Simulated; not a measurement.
Reactions of `FCCCOCF`.

Program: an electronic-structure code. Geometries: PBE0-D4/def2-TZVP. ΔE: electronic, gas phase. CBS: MP2 limit from def2 TZ/QZ plus the TZ coupled-cluster correction, frozen cores. This one scheme is used for every species. Functionals use def2-TZVPP. def2 core potentials past Kr. For I, Te outer-core shells are correlated without core-valence functions, which leaves a few kJ/mol of doubt a bond. One conformer a species, not always the lowest.

| reaction | HF/CBS(def2) (kJ/mol) | B2PLYP (kJ/mol) | CCSD(T)/CBS(def2) (kJ/mol) |
| --- | --- | --- | --- |
| `FCCCOCF` + H₂ → `CCCOCF` + H–F | -102 | -97 | -103 |
| `FCCCOCF` + `OCF` → `FCCOCF` + `COCF` | 34 | 43 | 49 |
| `FCCCOCF` + H₂Te → `FC[TeH]` + `OCCCF` | 24 | 13 | 7 |
| `FCCCOCF` + `CBS` → `CBSCF` + `CCOCF` | 18 | 13 | 16 |
| `FCCCOCF` + H–F → `FCCCF` + `OCF` | -12 | 1 | 11 |
| `FCCCOCF` + `OC(O)F` → `OC(F)OCF` + `OCCCF` | 9 | 14 | 14 |
| `FCCCOCF` + `BO` → `OBCF` + `CCOCF` | -31 | -29 | -25 |
| `FCCCOCF` + HI → `FCCI` + `COCF` | 15 | 12 | 11 |

Largest T1 diagnostic: 0.014, for `BO`.

Wall times of runs on species here: PBE0-D4/def2-TZVP vibrational analysis (17 runs), 0.15 s to 4.2 min each. They ran on 2 to 4 threads of various Arm Neoverse and Intel Xeon processors (where recorded). Some shared hosts; development build.
